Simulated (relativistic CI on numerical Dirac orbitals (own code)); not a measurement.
# Ds⁹⁰⁺: computed level list

Calculated at this level of theory: Dirac-Coulomb-Breit CI, KLI orbitals optimised for each configuration, model QED, unscaled Slater integrals (own radial code, finite nucleus).

Configurations in the expansion (outside the closed core [Ne]): 3s2 3p6 3d2, 3s2 3p5 3d3, 3s 3p6 3d3, 3s2 3p6 3d 4s, 3s2 3p6 3d 4p, 3s2 3p6 3d 4d, 3s2 3p5 3d2 4s, 3s2 3p6 3d 4f, 3s2 3p6 4s2, 3s2 3p5 3d2 4p, 3s2 3p6 4s 4p, 3p6 3d4, 3p5 3d5, 3p5 3d4 4s. Double excitations out of closed p, d and f shells are left out; levels of such configurations are missing from the list, as are those of other unlisted configurations, and high levels can miss mixing partners. These lack a partner that the ground configuration has and come out too high: 3s2 3p5 3d2 4p.

The lowest level is 3s2 3p6 3d2 3F_2, with 69 % of that term; Hund's rules for 3s2 3p6 3d2 give 3F with J = 2, in agreement.

```csv
No.,Configuration,Term,J,E (eV),%,Landé g,jj configuration (%)
1,3s2 3p6 3d2,3F,2,0.00,69,0.760,3d3/2^2 (100)
2,3s2 3p6 3d2,3P,0,43.60,63,,3d3/2^2 (100)
3,3s2 3p5 3d3,3D°,2,468.67,28,1.046,3p3/2^3 3d3/2^3 (100)
4,3s2 3p6 3d2,3F,3,469.92,100,1.053,3d3/2 3d5/2 (100)
5,3s2 3p5 3d3,3P°,1,482.05,25,1.024,3p3/2^3 3d3/2^3 (99)
6,3s2 3p5 3d3,3F°,3,484.00,26,1.034,3p3/2^3 3d3/2^3 (100)
7,3s2 3p5 3d3,3P°,0,485.51,53,,3p3/2^3 3d3/2^3 (100)
8,3s2 3p6 3d2,3P,2,487.42,50,1.140,3d3/2 3d5/2 (100)
9,3s2 3p6 3d2,1G,4,491.91,78,1.025,3d3/2 3d5/2 (100)
10,3s2 3p6 3d2,3P,1,498.25,100,1.473,3d3/2 3d5/2 (100)
11,3s2 3p5 3d3,5F°,3,921.38,37,1.225,3p3/2^3 3d3/2^2 3d5/2 (100)
12,3s2 3p5 3d3,5G°,4,929.73,33,1.156,3p3/2^3 3d3/2^2 3d5/2 (100)
13,3s2 3p5 3d3,3P°,2,933.65,22,1.330,3p3/2^3 3d3/2^2 3d5/2 (100)
14,3s2 3p5 3d3,3H°,6,937.86,41,1.074,3p3/2^3 3d3/2^2 3d5/2 (100)
15,3s2 3p5 3d3,3G°,5,940.80,35,1.105,3p3/2^3 3d3/2^2 3d5/2 (100)
16,3s2 3p5 3d3,5D°,2,941.28,38,1.213,3p3/2^3 3d3/2^2 3d5/2 (99)
17,3s2 3p5 3d3,5D°,1,942.35,39,0.980,3p3/2^3 3d3/2^2 3d5/2 (100)
18,3s2 3p5 3d3,3H°,4,944.90,26,1.017,3p3/2^3 3d3/2^2 3d5/2 (100)
19,3s2 3p5 3d3,3G°,3,945.04,42,1.035,3p3/2^3 3d3/2^2 3d5/2 (100)
20,3s2 3p5 3d3,5D°,0,946.21,42,,3p3/2^3 3d3/2^2 3d5/2 (99)
21,3s2 3p6 3d2,3F,4,952.67,78,1.165,3d5/2^2 (100)
22,3s2 3p5 3d3,3G°,4,955.00,38,1.069,3p3/2^3 3d3/2^2 3d5/2 (100)
23,3s2 3p5 3d3,3D°,2,959.99,34,1.188,3p3/2^3 3d3/2^2 3d5/2 (100)
24,3s2 3p5 3d3,3S°,1,962.39,31,1.614,3p3/2^3 3d3/2^2 3d5/2 (100)
25,3s2 3p5 3d3,3G°,3,963.57,27,1.092,3p3/2^3 3d3/2^2 3d5/2 (99)
26,3s2 3p5 3d3,1H°,5,966.45,33,1.038,3p3/2^3 3d3/2^2 3d5/2 (100)
27,3s2 3p6 3d2,1D,2,969.34,48,1.175,3d5/2^2 (100)
28,3s2 3p5 3d3,3F°,4,992.91,49,1.183,3p3/2^3 3d3/2^2 3d5/2 (100)
29,3s2 3p5 3d3,3P°,2,1000.45,25,1.121,3p3/2^3 3d3/2^2 3d5/2 (100)
30,3s2 3p6 3d2,1S,0,1010.48,63,,3d5/2^2 (100)
31,3s2 3p5 3d3,3G°,3,1011.56,51,0.889,3p3/2^3 3d3/2^2 3d5/2 (100)
32,3s2 3p5 3d3,3D°,1,1012.50,48,0.684,3p3/2^3 3d3/2^2 3d5/2 (99)
33,3s2 3p5 3d3,3F°,2,1016.06,46,0.872,3p3/2^3 3d3/2^2 3d5/2 (100)
34,3s2 3p5 3d3,3D°,3,1019.44,44,1.172,3p3/2^3 3d3/2^2 3d5/2 (100)
35,3s2 3p5 3d3,3D°,1,1060.65,33,1.009,3p3/2^3 3d3/2^2 3d5/2 (99)
36,3s2 3p5 3d3,5F°,4,1392.68,35,1.227,3p3/2^3 3d3/2 3d5/2^2 (100)
37,3s2 3p5 3d3,5G°,5,1398.49,51,1.196,3p3/2^3 3d3/2 3d5/2^2 (100)
38,3s2 3p5 3d3,5G°,6,1403.01,46,1.154,3p3/2^3 3d3/2 3d5/2^2 (100)
39,3s2 3p5 3d3,3D°,2,1405.93,31,1.143,3p3/2^3 3d3/2 3d5/2^2 (100)
40,3s2 3p5 3d3,3I°,7,1411.68,100,1.112,3p3/2^3 3d3/2 3d5/2^2 (100)
41,3s2 3p5 3d3,3G°,5,1417.55,37,1.132,3p3/2^3 3d3/2 3d5/2^2 (100)
42,3s2 3p5 3d3,3G°,3,1419.37,24,1.130,3p3/2^3 3d3/2 3d5/2^2 (100)
43,3s2 3p5 3d3,3F°,4,1419.41,29,1.190,3p3/2^3 3d3/2 3d5/2^2 (100)
44,3s2 3p5 3d3,3P°,1,1421.53,60,1.477,3p3/2^3 3d3/2 3d5/2^2 (100)
45,3s2 3p5 3d3,3D°,2,1422.56,32,1.372,3p3/2^3 3d3/2 3d5/2^2 (100)
46,3s2 3p5 3d3,3D°,3,1430.89,40,1.256,3p3/2^3 3d3/2 3d5/2^2 (100)
47,3s2 3p5 3d3,3H°,6,1434.14,70,1.088,3p3/2^3 3d3/2 3d5/2^2 (100)
48,3s2 3p5 3d3,3F°,4,1434.89,44,1.134,3p3/2^3 3d3/2 3d5/2^2 (100)
49,3s2 3p5 3d3,3G°,5,1437.83,66,1.109,3p3/2^3 3d3/2 3d5/2^2 (100)
50,3s2 3p5 3d3,3F°,3,1440.01,45,1.204,3p3/2^3 3d3/2 3d5/2^2 (100)
51,3s2 3p5 3d3,1G°,4,1440.17,36,1.119,3p3/2^3 3d3/2 3d5/2^2 (100)
52,3s2 3p5 3d3,3D°,1,1441.61,54,0.789,3p3/2^3 3d3/2 3d5/2^2 (100)
53,3s2 3p5 3d3,3P°,0,1452.75,74,,3p3/2^3 3d3/2 3d5/2^2 (100)
54,3s2 3p5 3d3,3F°,2,1454.81,42,0.932,3p3/2^3 3d3/2 3d5/2^2 (100)
55,3s2 3p5 3d3,3G°,3,1460.36,24,1.162,3p3/2^3 3d3/2 3d5/2^2 (100)
56,3s2 3p5 3d3,3F°,4,1467.81,44,1.113,3p3/2^3 3d3/2 3d5/2^2 (100)
57,3s2 3p5 3d3,1H°,5,1475.32,45,1.051,3p3/2^3 3d3/2 3d5/2^2 (100)
58,3s2 3p5 3d3,3P°,2,1476.83,25,1.250,3p3/2^3 3d3/2 3d5/2^2 (99)
59,3s2 3p5 3d3,3D°,2,1489.41,54,1.136,3p3/2^3 3d3/2 3d5/2^2 (99)
60,3s2 3p5 3d3,3D°,1,1489.86,43,1.006,3p3/2^3 3d3/2 3d5/2^2 (100)
61,3s2 3p5 3d3,3F°,3,1492.09,37,1.057,3p3/2^3 3d3/2 3d5/2^2 (100)
62,3s2 3p5 3d3,3F°,3,1497.14,33,1.028,3p3/2^3 3d3/2 3d5/2^2 (100)
63,3s2 3p5 3d3,3S°,1,1502.26,23,1.302,3p3/2^3 3d3/2 3d5/2^2 (100)
64,3s2 3p5 3d3,3D°,2,1503.18,45,1.053,3p3/2^3 3d3/2 3d5/2^2 (100)
65,3s2 3p5 3d3,1G°,4,1504.88,51,1.012,3p3/2^3 3d3/2 3d5/2^2 (99)
66,3s2 3p5 3d3,3D°,2,1509.72,49,1.064,3p3/2^3 3d3/2 3d5/2^2 (100)
67,3s2 3p5 3d3,1F°,3,1516.71,46,1.041,3p3/2^3 3d3/2 3d5/2^2 (99)
68,3s2 3p5 3d3,3P°,0,1518.48,87,,3p3/2^3 3d3/2 3d5/2^2 (100)
69,3s2 3p5 3d3,3D°,1,1518.76,42,1.124,3p3/2^3 3d3/2 3d5/2^2 (100)
70,3s2 3p5 3d3,3H°,6,1876.85,46,1.196,3p3/2^3 3d5/2^3 (100)
```

Energies count from the lowest computed level; ° marks odd parity. Filled j subshells are mostly left out of the jj labels.

The mean weight of the leading LS term, summed over parents, in these 70 levels is 46 %, and that of the leading jj configuration (from the same eigenvectors) 100 %, so jj coupling describes them better and the LS labels are nominal.

At this charge energies of transitions that change n are usually good to better than 1 %, and those within a shell (Δn = 0) to a few per cent.

LS names give the leading component of a level, which can be under half, so a name can repeat, a term be missing and a line seem to break the LS rules.

Cost: the run behind this took 1.2 s of wall time on one thread of Intel Xeon Platinum 8259CL (Skylake/Cascade Lake). The host was shared, so the time is rough.
